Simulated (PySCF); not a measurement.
Ligand exchange on a metal centre used in film growth or etching (Zr OCH3-H). All species are isolated molecules in the gas phase. One relaxed conformer stands for each flexible species; it need not be the lowest.

Level of theory: TPSSh-D3(BJ)/def2-TZVP // BP86-D3(BJ)/def2-SVP (PySCF). 

| species | LUMO (eV) | mean distance from the central atom to its bonded neighbours (Å) |
|---|---|---|
| 0 of 4 OCH3 replaced by H ([Zr(OCH3)4]) | ___ | 1.945 |
| 1 of 4 OCH3 replaced by H | -0.53 | ___ |
| 2 of 4 OCH3 replaced by H ([Zr(OCH3)2(H)2]) | -1.56 | 1.900 |
| 3 of 4 OCH3 replaced by H ([Zr(OCH3)(H)3]) | -2.02 | 1.877 |
| 4 of 4 OCH3 replaced by H | -2.90 | 1.855 |

Task: Fill in the missing entries.

Result: 
- 0 of 4 OCH3 replaced by H ([Zr(OCH3)4]), LUMO (eV): -0.07
- 1 of 4 OCH3 replaced by H, mean distance from the central atom to its bonded neighbours (Å): 1.921
